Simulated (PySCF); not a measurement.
Cost against size for one kind of job: PySCF 2.14.0, density-fitted response routines, GIAO PBE0/pcSseg-1 NMR shielding, non-relativistic, gas phase; work: shieldings, ring-centre shieldings, charges and field gradients. Hardware: Arm Neoverse V1, one thread, on a shared host. The host was shared with other jobs, so the times are rough.

| species (SMILES) | atoms | electrons | basis functions | SCF cycles | wall time |
| --- | --- | --- | --- | --- | --- |
| N#Cc1ccccn1 | 12 | 54 | 156 | 14 | ? |
| CC(C)[n+]1cc[nH]c1 | 19 | 60 | 191 | 14 | ? |
| ClB(Cl)[C@@]12[C@H]3C[C@@H]1[C@@H]2C3 | 16 | 82 | 202 | 14 | ? |
| C[C@]1(B(O)O)CCC1=S | 18 | 76 | 205 | 14 | 54 s |
| CC#[C][Ge@@]1([F])[CH2][CH2][GeH2]1 | 17 | 112 | 229 | 13 | 50 s |

Q: Estimate the withheld figures.

A: `N#Cc1ccccn1`: 17 s; `CC(C)[n+]1cc[nH]c1`: 28 s; `ClB(Cl)[C@@]12[C@H]3C[C@@H]1[C@@H]2C3`: 34 s.
